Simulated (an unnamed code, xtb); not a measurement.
One start, two levels: WF5(OH), start shape: trigonal prismatic.

```xyz
8

W     -0.0574    -0.3379     0.0188
F      0.7476    -1.8454    -0.6591
F     -1.5526    -1.4446    -0.0303
F     -0.5089    -0.1043    -1.7719
F      1.5127    -0.2642     1.0166
F     -0.7983     0.1550     1.6538
O      0.2380     1.4482    -0.0851
H      0.4188     2.3933    -0.1426
```
Charge 0, spin multiplicity 3.

With GFN2-xTB (xtb) the first stationary point (minimum) lies 23.7 kcal/mol below the start; the intended bonds are there, in a shape that is six-coordinate with largest angles of 159° and 159°, trans F/F, F/O; point group C1.

What does PBE0/def2-TZVP with def2 ECPs, unrestricted (unnamed code) give from the same start?

The same connectivity: the first stationary point (minimum) lies 50.4 kcal/mol below the start; the intended bonds are there, in a shape that is six-coordinate with largest angles of 178° and 176°, trans F/F, F/F, F/O; point group Cs.
Bonds (Å): W1–F2 1.905, W1–F3 1.848, W1–F4 1.837, W1–F5 1.837, W1–F6 1.884, W1–O7 2.258, O7–H8 0.982; angles (°): F2–W1–F3 93.6, F2–W1–F4 88.8, F2–W1–F5 88.8, F2–W1–F6 177.7, F2–W1–O7 82.7, F3–W1–F4 104.1, F3–W1–F5 104.1, F3–W1–F6 88.7, F3–W1–O7 176.3, F4–W1–F5 151.8, F4–W1–F6 90.6, F4–W1–O7 75.9, F5–W1–F6 90.6, F5–W1–O7 75.9 (the first ones only). Spin–orbit coupling is left out, which matters for heavy atoms. The multiplicity was held at 3; other spin states were not computed. WF5(OH) is a d0 tungsten(VI) compound with a closed-shell singlet ground state, so this triplet is an excited state, and its long W–O bond is not that of the ground-state molecule.
GFN2-xTB: This xTB method has no spin polarisation; the multiplicity only sets the occupations.
PBE0: <S²> = 2.00. Bonds are judged by distance (1.2 times the sum of covalent radii, 1.32 for bridging hydrogen, 1.5 where pieces are held stiffly; atoms across a flat four-ring of two O, N, S or halogen bridges, and doubly bridged s-block atoms, are not joined).
